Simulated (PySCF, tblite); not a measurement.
Isomers of C6H12F2OSi. Computed with GFN2-xTB (tblite): harmonic, unscaled wavenumbers at the GFN2-xTB geometry, gas phase. This tight-binding method is rough: wavenumbers can miss measured ones by several per cent, in bad cases by 10 to 20. Modes of hydrogen on silicon can be 10 to 20 % off. One conformer each.

Electronic energies: PBE0/pcSseg-1 single points on the GFN2-xTB geometries (PySCF, gas phase).

```tsv
SMILES	electronic energy, lowest = 0 (kcal/mol)
O[C@@H]1C[C@H](CF)[SiH2][C@@H]1CF	17.2
C[C@@H]1C[SiH2][C@@H](OC(F)F)C1	8.8
FC[C@@H]1C[C@@H](F)OCC[SiH2]1	16.0
O[C@@H]1C[C@@H](CF)[SiH2][C@@H]1CF	17.6
C[C@@H]1C[SiH2][C@H](OC(F)F)C1	9.1
CO[SiH2][C@@]1(F)CC[C@H](F)C1	2.3
CO[SiH2][C@@]1(F)CC[C@@H](F)C1	0.0
CC(C)O[C@@H]([SiH3])/C(F)=C/F	52.6
```

**Question.** How do GFN2-xTB zero-point energies change the relative energies?

**Answer.** 
| SMILES | ZPE (kcal/mol) | of it from modes above 1550 cm⁻¹ | electronic (kcal/mol) | with ZPE, lowest = 0 (kcal/mol) | lowest mode (cm⁻¹) | rings |
| --- | --- | --- | --- | --- | --- | --- |
| CO[SiH2][C@@]1(F)CC[C@@H](F)C1 | 106.7 | 49.3 | 0.0 | 0.0 | 25 | 1 |
| CO[SiH2][C@@]1(F)CC[C@H](F)C1 | 106.7 | 49.2 | 2.3 | 2.3 | 23 | 1 |
| C[C@@H]1C[SiH2][C@@H](OC(F)F)C1 | 106.8 | 49.0 | 8.8 | 9.0 | 39 | 1 |
| C[C@@H]1C[SiH2][C@H](OC(F)F)C1 | 106.8 | 48.9 | 9.1 | 9.3 | 40 | 1 |
| FC[C@@H]1C[C@@H](F)OCC[SiH2]1 | 107.4 | 48.7 | 16.0 | 16.7 | 62 | 1 |
| O[C@@H]1C[C@H](CF)[SiH2][C@@H]1CF | 107.0 | 49.6 | 17.2 | 17.5 | 39 | 1 |
| O[C@@H]1C[C@@H](CF)[SiH2][C@@H]1CF | 107.0 | 49.5 | 17.6 | 17.8 | 39 | 1 |
| CC(C)O[C@@H]([SiH3])/C(F)=C/F | 102.8 | 51.1 | 52.6 | 48.6 | 41 | 0 |

The zero-point energies span 4.6 kcal/mol, from `CC(C)O[C@@H]([SiH3])/C(F)=C/F` to `FC[C@@H]1C[C@@H](F)OCC[SiH2]1`. The order is unchanged.

**Question.** And how do the electronic energies of GFN2-xTB itself compare?

**Answer.** `CO[SiH2][C@@]1(F)CC[C@@H](F)C1` 0.0; `CO[SiH2][C@@]1(F)CC[C@H](F)C1` 1.6; `C[C@@H]1C[SiH2][C@@H](OC(F)F)C1` 31.7; `C[C@@H]1C[SiH2][C@H](OC(F)F)C1` 32.8; `FC[C@@H]1C[C@@H](F)OCC[SiH2]1` 36.8; `O[C@@H]1C[C@H](CF)[SiH2][C@@H]1CF` 39.3; `O[C@@H]1C[C@@H](CF)[SiH2][C@@H]1CF` 39.1; `CC(C)O[C@@H]([SiH3])/C(F)=C/F` 59.6 kcal/mol, lowest = 0. Against the energies above, taken from the same isomer `CO[SiH2][C@@]1(F)CC[C@@H](F)C1`, the largest difference is 23.7 kcal/mol.

**Question.** What do entropy and thermal enthalpy add at 298.15 K and 1 bar (rigid rotor, harmonic oscillator, one conformer each)?

**Answer.** 
```
                            SMILES  point group  symmetry number  S (cal/(mol K))  H − H(0) (kcal/mol)  ZPE + H − H(0) − TS (kcal/mol)
    CO[SiH2][C@@]1(F)CC[C@@H](F)C1           C1                1            111.4                 8.17                            81.7
   C[C@@H]1C[SiH2][C@@H](OC(F)F)C1           C1                1            105.8                 7.70                            83.0
    C[C@@H]1C[SiH2][C@H](OC(F)F)C1           C1                1            106.3                 7.77                            82.9
     FC[C@@H]1C[C@@H](F)OCC[SiH2]1           C1                1            101.7                 7.42                            84.5
 O[C@@H]1C[C@H](CF)[SiH2][C@@H]1CF           C1                1            105.6                 7.77                            83.3
O[C@@H]1C[C@@H](CF)[SiH2][C@@H]1CF           C1                1            106.3                 7.82                            83.1
     CC(C)O[C@@H]([SiH3])/C(F)=C/F           C1                1            115.6                 9.00                            77.3
```

Not tabulated: `CO[SiH2][C@@]1(F)CC[C@H](F)C1` (lowest mode only 23 cm⁻¹).

Wall time of the runs with 22 atoms in the input: PBE0/pcSseg-1 NMR shielding in PySCF (8 runs), 49 s to 5.2 min each. They ran on one thread of Arm Neoverse V2 or Intel Xeon at 2.5 GHz. The hosts were shared, so the times are rough.
